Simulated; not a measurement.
Born–Oppenheimer molecular dynamics of H10N2Si2 (14 atoms, charge 0, multiplicity 1). It starts from a rough guess of a transition structure, not a stationary point.

All numbers below come from an electronic-structure code, UKS revPBE/6-31G.

- ensemble: NVE (velocity Verlet)
- time step: 0.5 fs
- steps asked: 150
- starting velocities drawn for: 600 K
- seed: 705345

Frames 5 fs apart, positions in Å, forces in eV/Å.

Velocities at 10 fs (Å/ps):

```
Si 4.03 1.06 5.50
Si -2.65 -3.50 0.15
H 5.10 15.15 8.35
H 10.81 -0.96 -14.46
N -9.97 -2.98 -4.23
H 70.22 85.60 26.67
N 3.39 1.23 -1.84
H -45.49 -5.62 -26.46
H 12.56 20.34 -5.54
H 26.61 -28.38 -31.66
H 8.04 6.26 12.89
H -2.74 27.26 -8.47
H -9.05 0.88 -4.78
H -23.27 -28.35 -29.50
```

```xyz
14
Properties=species:S:1:pos:R:3:forces:R:3 time_fs=10 energy_less_start_eV=-0.471 T=902
Si -0.220 -0.910 0.096 -2.05 -0.24 1.17
Si 0.567 0.950 1.534 0.23 0.26 2.25
H 0.776 -2.126 -0.192 -0.39 0.79 -0.01
H -0.849 -1.429 1.466 -0.16 -0.39 -0.76
N -1.814 -0.584 -0.878 2.94 0.21 0.22
H 1.305 0.968 -0.621 -1.60 -2.17 -2.12
N 0.786 0.193 -1.358 2.68 3.14 2.64
H 2.003 0.420 1.968 -0.40 0.56 -0.26
H -0.087 1.059 3.008 0.23 -0.29 -1.16
H 0.641 2.510 1.260 0.24 -0.67 -0.28
H -2.671 -1.015 -0.643 -1.13 -0.62 0.47
H -1.735 -0.264 -1.840 -0.21 -0.06 -0.07
H 0.283 0.821 -1.964 -0.66 0.27 -1.10
H 1.616 -0.212 -1.773 0.28 -0.79 -1.00
14
Properties=species:S:1:pos:R:3:forces:R:3 time_fs=15 energy_less_start_eV=-0.714 T=1059
Si -0.209 -0.903 0.126 -2.69 1.44 -0.09
Si 0.552 0.933 1.541 -1.13 -0.06 -0.28
H 0.780 -1.989 -0.161 0.47 -0.27 -0.30
H -0.839 -1.499 1.349 -0.72 -0.75 0.37
N -1.837 -0.596 -0.899 1.13 -1.13 1.76
H 1.427 1.055 -0.783 -1.48 -2.70 -1.86
N 0.826 0.229 -1.353 2.17 2.63 -1.35
H 1.845 0.415 1.843 2.07 -0.49 0.51
H -0.020 1.133 2.887 -0.57 0.00 0.60
H 0.800 2.336 1.063 0.09 0.41 -0.42
H -2.735 -1.036 -0.556 1.36 0.73 -0.76
H -1.797 -0.170 -1.819 -0.44 -0.15 -0.05
H 0.226 0.801 -2.029 0.53 -0.72 0.79
H 1.486 -0.374 -1.966 -0.79 1.06 1.08
14
Properties=species:S:1:pos:R:3:forces:R:3 time_fs=20 energy_less_start_eV=-1.261 T=1405
Si -0.221 -0.886 0.158 -2.57 0.32 0.17
Si 0.532 0.916 1.548 1.92 -0.42 -0.55
H 0.869 -1.887 -0.191 0.07 -0.13 -0.07
H -0.969 -1.719 1.270 0.01 0.08 -0.31
N -1.829 -0.621 -0.898 3.32 0.70 -0.40
H 1.587 0.997 -1.095 -0.69 -0.82 -0.13
N 0.875 0.278 -1.379 0.44 1.31 0.09
H 2.018 0.353 1.806 -0.82 0.37 0.16
H -0.068 1.209 2.872 -0.27 0.21 0.45
H 0.969 2.211 0.787 -0.48 -0.24 0.29
H -2.670 -0.988 -0.557 -1.51 -0.87 0.86
H -1.947 -0.109 -1.786 0.30 -0.22 0.51
H 0.201 0.688 -1.988 -1.30 1.39 -0.36
H 1.255 -0.397 -1.991 1.58 -1.67 -0.72
14
Properties=species:S:1:pos:R:3:forces:R:3 time_fs=25 energy_less_start_eV=-0.544 T=951
Si -0.255 -0.867 0.190 -1.47 -1.55 -0.07
Si 0.526 0.895 1.551 1.78 0.22 0.60
H 0.967 -1.814 -0.233 -0.80 0.31 0.37
H -1.102 -1.924 1.136 0.69 0.82 -0.41
N -1.784 -0.644 -0.891 -0.76 -0.78 1.25
H 1.834 1.063 -1.255 -3.49 -2.56 -0.80
N 0.912 0.317 -1.437 1.74 1.03 -1.64
H 2.061 0.355 1.818 -1.31 0.38 0.21
H -0.172 1.322 2.940 0.59 -0.16 -1.15
H 1.031 2.050 0.576 -0.76 -0.17 0.82
H -2.689 -1.022 -0.476 1.69 0.33 -0.41
H -2.035 -0.074 -1.692 0.54 0.34 -0.27
H 0.061 0.768 -1.930 1.97 -0.23 0.55
H 1.237 -0.556 -2.014 -0.43 2.02 0.95
14
Properties=species:S:1:pos:R:3:forces:R:3 time_fs=30 energy_less_start_eV=-1.086 T=1291
Si -0.300 -0.859 0.221 -0.32 -0.98 -0.09
Si 0.534 0.876 1.557 -0.86 0.06 -0.16
H 0.906 -1.688 -0.200 -0.04 -0.25 0.10
H -1.096 -1.962 0.929 0.11 0.03 0.76
N -1.737 -0.672 -0.873 1.31 1.34 -1.13
H 1.776 0.901 -1.521 1.27 1.28 0.64
N 0.952 0.359 -1.515 0.79 0.98 1.65
H 1.859 0.427 1.890 1.43 -0.61 0.76
H -0.165 1.409 2.786 -0.06 0.12 -0.02
H 0.928 1.871 0.529 -0.25 0.96 -0.07
H -2.515 -1.058 -0.413 -1.59 -0.77 0.45
H -1.994 0.006 -1.607 0.40 -0.29 0.39
H 0.189 0.869 -1.812 -2.16 1.16 -1.37
H 1.182 -0.469 -1.934 -0.03 -3.05 -1.90
14
Properties=species:S:1:pos:R:3:forces:R:3 time_fs=35 energy_less_start_eV=-0.618 T=999
Si -0.349 -0.860 0.253 1.04 -0.64 0.73
Si 0.538 0.857 1.562 0.58 -0.17 -0.44
H 0.845 -1.620 -0.150 0.74 -0.55 -0.28
H -1.065 -1.996 0.893 -0.29 -0.46 1.21
N -1.683 -0.689 -0.862 -1.66 -0.51 0.43
H 2.001 1.028 -1.648 -3.58 -2.48 0.10
N 0.985 0.396 -1.589 1.82 1.29 -1.43
H 1.884 0.398 2.113 -0.04 0.08 -0.06
H -0.181 1.534 2.636 -0.65 0.35 0.87
H 0.761 1.885 0.490 0.21 0.47 0.10
H -2.491 -1.158 -0.369 0.55 0.87 -1.42
H -1.883 0.068 -1.491 -0.39 0.31 -0.39
H 0.166 1.046 -1.894 1.81 -1.50 -0.05
H 1.051 -0.605 -2.074 -0.15 2.96 0.64
14
Properties=species:S:1:pos:R:3:forces:R:3 time_fs=40 energy_less_start_eV=-0.886 T=1164
Si -0.388 -0.868 0.291 2.34 -2.95 1.77
Si 0.545 0.838 1.565 0.30 1.86 1.10
H 0.905 -1.656 -0.144 -0.61 0.27 0.15
H -1.078 -2.091 1.104 0.37 0.99 -0.09
N -1.648 -0.703 -0.853 -1.11 1.59 -1.68
H 1.892 0.860 -1.753 2.85 0.93 0.12
N 1.026 0.444 -1.678 -1.04 0.82 2.09
H 1.936 0.371 2.330 -1.28 0.56 -0.94
H -0.308 1.699 2.638 0.50 -0.97 -0.52
H 0.643 2.002 0.483 0.49 -0.60 0.76
H -2.486 -1.159 -0.560 -0.93 -0.46 -0.11
H -1.826 0.141 -1.410 0.08 -0.40 0.05
H 0.352 1.036 -2.032 -2.17 2.44 -0.72
H 0.907 -0.353 -2.170 0.21 -4.07 -1.96
14
Properties=species:S:1:pos:R:3:forces:R:3 time_fs=45 energy_less_start_eV=-0.850 T=1148
Si -0.409 -0.899 0.343 1.38 -2.00 1.34
Si 0.553 0.834 1.575 -1.73 1.67 0.22
H 0.858 -1.650 -0.117 -0.28 0.02 -0.01
H -1.023 -1.989 1.316 0.09 0.60 -0.34
N -1.639 -0.699 -0.868 -2.36 -0.02 -0.74
H 2.187 0.849 -1.855 -3.99 -1.24 0.01
N 1.039 0.489 -1.760 1.13 0.29 -2.87
H 1.742 0.457 2.357 0.78 -0.17 0.13
H -0.347 1.664 2.555 0.12 -0.76 0.01
H 0.641 2.010 0.623 0.72 -0.02 -0.17
H -2.562 -1.191 -0.802 1.20 0.30 0.11
H -1.766 0.178 -1.353 0.17 0.31 -0.33
H 0.379 1.270 -2.219 1.90 -1.53 0.92
H 0.865 -0.430 -2.423 0.88 2.54 1.71
14
Properties=species:S:1:pos:R:3:forces:R:3 time_fs=50 energy_less_start_eV=-1.163 T=1347
Si -0.419 -0.946 0.405 -0.08 0.57 -0.89
Si 0.548 0.843 1.587 -0.66 0.19 -0.84
H 0.764 -1.653 -0.098 0.70 -0.69 -0.32
H -0.960 -1.774 1.481 -0.69 -0.79 0.67
N -1.659 -0.687 -0.895 0.45 0.83 0.35
H 1.990 0.647 -1.931 5.22 1.10 0.86
N 1.059 0.540 -1.875 -1.58 0.39 2.68
H 1.710 0.510 2.412 0.88 -0.39 0.36
H -0.386 1.476 2.497 -1.01 0.34 1.10
H 0.805 2.019 0.732 0.52 0.46 -0.53
H -2.503 -1.225 -1.039 -0.11 -0.22 0.24
H -1.667 0.232 -1.345 -0.02 -0.35 0.00
H 0.666 1.329 -2.261 -1.81 2.61 -1.08
H 0.954 -0.207 -2.437 -1.81 -4.06 -2.61
14
Properties=species:S:1:pos:R:3:forces:R:3 time_fs=55 energy_less_start_eV=-0.733 T=1074
Si -0.428 -0.992 0.461 -0.31 -0.27 -1.16
Si 0.537 0.856 1.593 0.75 1.07 0.92
H 0.778 -1.784 -0.126 -0.49 -0.04 0.41
H -1.022 -1.687 1.736 0.02 -0.07 -0.78
N -1.674 -0.666 -0.916 1.04 -0.25 1.57
H 2.285 0.612 -1.894 -4.16 -0.13 -0.45
N 1.071 0.588 -1.980 2.81 -0.17 -1.70
H 1.853 0.480 2.527 -1.30 0.10 -0.90
H -0.582 1.323 2.623 0.74 -0.04 -0.55
H 1.072 2.093 0.749 -0.51 -0.73 0.54
H -2.441 -1.281 -1.198 0.27 0.29 0.24
H -1.571 0.241 -1.359 -0.22 -0.10 -0.22
H 0.795 1.589 -2.398 0.62 -2.66 0.46
H 0.810 -0.305 -2.659 0.75 3.01 1.62
14
Properties=species:S:1:pos:R:3:forces:R:3 time_fs=60 energy_less_start_eV=-0.899 T=1180
Si -0.440 -1.038 0.508 -0.71 0.23 -1.27
Si 0.531 0.877 1.607 -0.22 0.00 0.62
H 0.706 -1.939 -0.073 -0.51 0.12 0.49
H -1.095 -1.637 1.837 0.22 0.01 -1.09
N -1.671 -0.645 -0.910 0.68 -0.86 1.59
H 1.989 0.539 -1.867 6.61 -1.23 2.06
N 1.118 0.637 -2.103 -4.03 1.60 1.29
H 1.743 0.460 2.466 -0.35 -0.28 -0.04
H -0.643 1.180 2.657 0.93 0.32 -0.73
H 1.235 2.032 0.863 -0.72 -0.09 0.09
H -2.342 -1.314 -1.323 0.53 0.43 0.50
H -1.520 0.220 -1.414 0.07 0.06 -0.06
H 0.965 1.494 -2.491 -0.73 3.58 -1.02
H 0.743 -0.005 -2.669 -1.77 -3.89 -2.43
14
Properties=species:S:1:pos:R:3:forces:R:3 time_fs=65 energy_less_start_eV=-0.582 T=977
Si -0.458 -1.081 0.542 -0.63 2.09 -2.22
Si 0.523 0.897 1.623 -0.43 -1.79 -1.41
H 0.537 -2.085 0.082 0.52 -0.48 -0.08
H -1.141 -1.600 1.725 -0.70 -0.59 0.69
N -1.649 -0.632 -0.877 1.19 0.32 1.22
H 2.156 0.354 -1.736 -3.63 1.24 -2.24
N 1.145 0.697 -2.218 0.62 -0.56 -1.13
H 1.588 0.354 2.420 1.19 -0.85 1.06
H -0.535 1.120 2.561 -1.14 0.94 1.03
H 1.252 1.972 0.984 0.03 1.15 -0.75
H -2.205 -1.315 -1.363 -0.34 -0.62 0.02
H -1.455 0.187 -1.467 0.26 -0.24 0.56
H 1.093 1.721 -2.656 0.64 -2.88 1.17
H 0.554 -0.059 -2.849 2.43 2.27 2.08
```

Of the whole run (75 fs, mean temperature of the second half 1276 K): The conserved energy stayed within 1.5 meV per atom of its start (net change 0.24 meV per atom), so the integration is sound. The kinetic energy rose, since the run started high on the potential surface and went downhill. It ends in pieces (H3N + H7NSi2), so much of that is their flight and rotation, not heat. A run of 0.075 ps of so small a system gives no equilibrium averages. The orbitals were unrestricted but ended closed-shell. Limits of this set-up: no polarisation functions.

Run time: 20 min on 1 thread of Arm Neoverse N1 (shared host), peak memory 0.15 GiB.
